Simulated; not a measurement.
Born–Oppenheimer molecular dynamics of BClH4NO (8 atoms, charge 0, multiplicity 2). It starts at the highest image of a converged band, a first-order saddle point between two minima.

These are results of UKS B3LYP/def2-SVP, not measurements.

```yaml
ensemble: NVE (velocity Verlet)
time_step: 0.5 fs
steps_asked: 200
starting_velocities_drawn_for: 300 K
seed: 2958
```

First frame:

```xyz
8
Properties=species:S:1:pos:R:3
B 0.040 0.074 0.037
H 0.100 0.103 1.326
Cl 1.528 -0.074 -0.907
N -1.218 0.166 -0.524
H -2.039 0.228 0.070
H -1.404 0.181 -1.521
O -0.606 -0.285 2.499
H -0.248 -1.194 2.513
```

What does the run give?

All steps were run.

```
steps done                                               : 200
time covered                                             : 100 fs
mean temperature over the second half                    : 161 K
spread of the potential energy over the second half      : 3.3 meV per atom
mean potential energy of the second half above the start : 13.5 meV per atom
```

The conserved energy stayed within 0.082 meV per atom of its start (net change 0.07 meV per atom), so the integration is sound. A run of 0.1 ps of so small a system gives no equilibrium averages.

What happens to the structure?

Between its relaxed ends the band would form H2–O7 and break B1–H2. These pairs go: H2–O7 1.42 → 2.54 Å, B1–H2 1.29 → 1.23 Å. In the last frame they stand as before the step (other bonds may differ from the relaxed reactants and products). It ends as BClH3N + HO. Pairs count as bonded within 1.25 times the sum of covalent radii (0.12 Å more for H–H). Another seed would give other details.

How do temperature and energy run in time?


```csv
time (fs),T (K),potential energy less start (eV),conserved less start (meV/atom)
0,300,0.000,0.00
3,241,0.046,0.05
6,157,0.112,0.07
9,138,0.126,0.02
12,121,0.139,0.06
15,147,0.120,0.06
18,202,0.076,0.02
21,212,0.068,0.06
24,219,0.063,0.05
27,218,0.064,0.03
30,210,0.070,0.06
33,186,0.089,0.05
36,162,0.107,0.04
39,143,0.122,0.06
42,137,0.127,0.05
45,157,0.111,0.04
48,182,0.092,0.07
51,238,0.048,0.03
54,234,0.052,0.03
57,185,0.089,0.05
60,145,0.121,0.04
63,124,0.137,0.05
66,138,0.126,0.05
69,165,0.105,0.04
72,190,0.086,0.04
75,167,0.103,0.04
78,136,0.127,0.05
81,116,0.143,0.06
84,145,0.120,0.03
87,143,0.122,0.06
90,164,0.106,0.05
93,184,0.090,0.03
96,153,0.114,0.05
99,113,0.146,0.05
```

Run time: 13 min on 2 threads of Arm Neoverse V1, with other jobs on the host, peak memory 0.21 GiB.
